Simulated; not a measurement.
`CS[SiH2]BCl` + HCl → `ClBCl` + `CS[SiH3]`  (cleavage of the B–Si bond)

Isolated molecules relaxed with PBE0-D4/def2-TZVP; ΔE leaves out vibrations. CCSD(T)/CBS is the MP2 limit (def2-TZVPP, def2-QZVPP) plus CCSD(T) − MP2 in def2-TZVPP, frozen cores. This one scheme is used for every species. Each species was taken in one conformer, which may not be the lowest.

| species | HF/def2-QZVPP energy (Eh) |
| --- | --- |
| `CS[SiH2]BCl` | -1212.14715 |
| HCl | -460.11222 |
| `ClBCl` | -944.40163 |
| `CS[SiH3]` | -727.90386 |

Q: Work out ΔE.

A: ΔE = (-944.40163) + (-727.90386) − (-1212.14715) − (-460.11222) = -0.04612 Eh = -28.9 kcal/mol. CCSD(T)/CBS gives -25.2 kcal/mol.

Largest T1 diagnostic among the species: 0.012.

In def2-TZVPP, CCSD(T) changes the Hartree–Fock value by +3.3 kcal/mol (the triples alone add +0.2 kcal/mol) and MP2 changes it by +1.4 kcal/mol. The D4 term adds +1.9 kcal/mol with B3LYP and +1.2 kcal/mol with PBE0; it sums over pairs of atoms, weighted by their polarisabilities, and B3LYP, whose exchange is more repulsive, gets the larger term.

B3LYP here is the variant with VWN-RPA as its local correlation; programs differ in this.

Wall times of runs on species here (2 to 11 atoms): PBE0-D4/def2-TZVPP single point (4 runs), 0.2 to 4.1 s each on 2 to 4 threads; MP2/def2-QZVPP single point (2 runs), 6.5 to 26 s each on 4 threads. They ran on various AMD EPYC and Arm Neoverse processors (where recorded). Some hosts were shared, and the program was a development build.
